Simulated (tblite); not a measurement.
Species: C6H6N (doublet state).
Numbering: `[NH2:1][c:2]1[cH:3][c:4][cH:5][cH:6][cH:7]1` (hydrogens: H8, H9 on N1; H10 on C3; H11 on C5; H12 on C6; H13 on C7)

Structure optimised with GFN2-xTB, isolated species. This method treats the open shell by occupation alone, without spin polarisation.

Question: Give the optimised bond lengths and angles.

Answer: 
```
        bond  length (pm)     order
       N1–C2        138.1    single
       C2–C3        140.5  aromatic
       C3–C4        135.9  aromatic
       C4–C5        136.4  aromatic
       C5–C6        139.4  aromatic
       C6–C7        138.1  aromatic
       C2–C7        139.5  aromatic
N1–H8, N1–H9        100.8    single
      C3–H10        108.1    single
      C5–H11        107.8    single
      C6–H12        108.1    single
      C7–H13        108.1    single
```

Bonds in one row agree within 1 pm and their mean is given. Orders are formal, as drawn. A selection of angles:
```
    angle  degrees
 C2–N1–H8    116.2
 H8–N1–H9    114.4
 N1–C2–C3    120.4
 N1–C2–C7    121.2
 C3–C2–C7    118.3
 C2–C3–C4    117.9
C2–C3–H10    119.7
C4–C3–H10    122.4
 C3–C4–C5    125.5
 C4–C5–C6    116.4
C4–C5–H11    122.6
C6–C5–H11    121.0
 C5–C6–C7    120.6
C5–C6–H12    119.5
C7–C6–H12    119.9
C6–C7–H13    119.9
 C2–C7–C6    121.2
C2–C7–H13    118.9
```

The 6-membered ring C2–C3–C4–C5–C6–C7 has internal angles of 116.4° to 125.5°; it is planar, 0.00 Å rms from its mean plane, widest ring torsion 0°. The 6 C–C bonds span 1.359 Å (C3–C4, aromatic) to 1.405 Å (C2–C3, aromatic), a spread of 0.046 Å. C7 (carbon bonded to 2 C and H) is planar (angles 121.2°, 119.9° and 118.9°, sum 360.0°, 0.00 Å off the plane of its three neighbours). C3 (carbon bonded to 2 C and H) is planar (angles 122.4°, 119.7° and 117.9°, sum 360.0°, 0.00 Å off the plane of its three neighbours). C6 (carbon bonded to 2 C and H) is planar (angles 120.6°, 119.9° and 119.5°, sum 360.0°, 0.00 Å off the plane of its three neighbours). C2 (carbon bonded to 2 C and N) is planar (angles 121.2°, 120.4° and 118.3°, sum 359.9°, 0.02 Å off the plane of its three neighbours). C5 (carbon bonded to 2 C and H) is planar (angles 122.6°, 121.0° and 116.4°, sum 360.0°, 0.00 Å off the plane of its three neighbours).

Point group: near Cs, missed by 0.32 Å at most; the miss may be what the optimiser left on a soft mode. Its GFN2-xTB frequencies are all real (lowest 197 cm⁻¹).

Hardware: one thread, AMD EPYC 9R45 (x86_64), shared host. Cost: 0.14 s. That covers the optimisation of the geometry.

All values are computed, not measured.
